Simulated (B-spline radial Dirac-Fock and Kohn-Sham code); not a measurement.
## Magnetic form factor of the 4d shell of Fm⁵⁶⁺

System: fermium as Fm⁵⁶⁺, configuration [Kr] 4d8.

Input file task.json (cfg lists n, l and occupation; rrms is the nuclear radius in fm):

```json
{"items": [{
  "Z": 100,
  "q": 56,
  "cfg": [[1, 0, 2], [2, 0, 2], [2, 1, 6], [3, 0, 2], [3, 1, 6], [3, 2, 10], [4, 0, 2], [4, 1, 6], [4, 2, 8]],
  "A": 257,
  "rrms": 5.8852,
  "do": ["scatter"],
  "s": [0.0, 0.08, 0.1, 0.12, 0.14, 0.17, 0.21, 0.25, 0.31, 0.37, 0.45, 0.55, 0.66, 0.8, 0.97, 1.18, 1.43, 1.74, 2.1, 2.55, 3.09, 3.75, 4.55],
  "pz": [0, 0.1, 0.2, 0.3, 0.4, 0.5, 0.6, 0.8, 1.0, 1.2, 1.4, 1.6, 1.8, 2.0, 2.5, 3.0, 4.0, 5.0, 7.0, 10.0, 15.0, 20.0, 30.0, 40.0, 60.0, 100.0],
  "hv_scatter": [2000, 8047.8, 17479.3, 20000, 30000, 100000, 500000, 1000000]
}]}
```

Run with: `python xray_run.py task.json out`

The computed values come from an atomic code on a B-spline grid: Dirac-Fock orbitals of the configuration average with a finite nucleus. ⟨j_K⟩ is the integral of the 4d radial density with the spherical Bessel function j_K(4πsr), s = sin θ/λ.

| s (Å⁻¹) | ⟨j0⟩ | ⟨j2⟩ | ⟨j4⟩ |
| --- | --- | --- | --- |
| 0 | 1.0000 | 0.0000 | 0.0000 |
| 0.08 | 0.9958 | 0.0017 | 0.0000 |
| 0.1 | 0.9934 | 0.0026 | 0.0000 |
| 0.12 | 0.9906 | 0.0038 | 0.0000 |
| 0.14 | 0.9872 | 0.0051 | 0.0000 |
| 0.17 | 0.9811 | 0.0075 | 0.0000 |
| 0.21 | 0.9713 | 0.0114 | 0.0000 |
| 0.25 | 0.9596 | 0.0160 | 0.0001 |
| 0.31 | 0.9385 | 0.0243 | 0.0002 |
| 0.37 | 0.9133 | 0.0341 | 0.0004 |
| 0.45 | 0.8742 | 0.0491 | 0.0009 |
| 0.55 | 0.8173 | 0.0703 | 0.0020 |
| 0.66 | 0.7466 | 0.0959 | 0.0039 |
| 0.8 | 0.6482 | 0.1295 | 0.0080 |
| 0.97 | 0.5236 | 0.1683 | 0.0155 |
| 1.18 | 0.3744 | 0.2069 | 0.0293 |
| 1.43 | 0.2212 | 0.2325 | 0.0509 |

Radial moments of the shell: ⟨r²⟩ = 0.08934, ⟨r⁴⟩ = 0.01167, ⟨r⁶⟩ = 0.001998 in powers of bohr.
